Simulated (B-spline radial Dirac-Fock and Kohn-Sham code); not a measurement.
**Elastic scattering of 1.99 keV positrons by neutral flerovium**

These are calculated numbers from a radial finite-basis atomic code; the model is relativistic (Dirac) partial waves in the static field of the Dirac-Fock atom, without polarisation or absorption potentials.

```
θ (°)  dσ/dΩ (a₀²/sr)
    0             292
   10            14.2
   20            2.06
   30           0.699
   40           0.321
   50           0.177
   60           0.109
   70          0.0737
   80          0.0529
   90          0.0399
  100          0.0315
  110          0.0257
  120          0.0217
  130          0.0188
  140          0.0168
  150          0.0155
  160          0.0146
  170          0.0140
  180          0.0139
```

The total elastic cross section is 8.75 a₀², the first transport cross section 0.626 a₀² and the second, weighted with (3/2) sin²θ, 1.18 a₀². The mean deflection is ⟨1 − cos θ⟩ = 0.0716, and 1.7 % of the collisions scatter beyond 90°.

Phase shifts modulo π (rad) for κ = −1 to −5: 0.824, -1.087, -0.150, 0.557, 1.091.
